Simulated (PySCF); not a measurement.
## Vibration and rotation of GaAt⁺

UHF-CCSD(T) constants of GaAt⁺, ²Π (doublet), unpaired electrons π ↑ (basis Ga def2-SVP, At def2-SVP with ECP60; scalar-relativistic core potentials; PySCF 2.14; masses 68.9256 and 209.9871 u):

- ωe: 88.9 cm⁻¹
- ωexe: 0.498 cm⁻¹
- Be: 0.03106 cm⁻¹
- αe: 0.000197 cm⁻¹
- D (centrifugal): 1.52e-08 cm⁻¹

Problem. Give the vibrational terms G(v) and spacings up to v = 6.

Solution. G(v) = ωe(v+½) − ωexe(v+½)².

```
v  G(v) (cm⁻¹)  G(v) − G(v−1)  Bv (cm⁻¹)
0         44.3                   0.03096
1        132.2           87.9    0.03076
2        219.1           86.9    0.03057
3        305.0           85.9    0.03037
4        390.0           84.9    0.03017
5        473.9           83.9    0.02998
6        556.8           82.9    0.02978
```

Correlated steps freeze 13 core orbitals. Spin–orbit coupling is left out, which matters for elements this heavy, above all for dissociation energies. The state is the lowest determinant that a PBE0 search found; another state may lie lower at other levels.
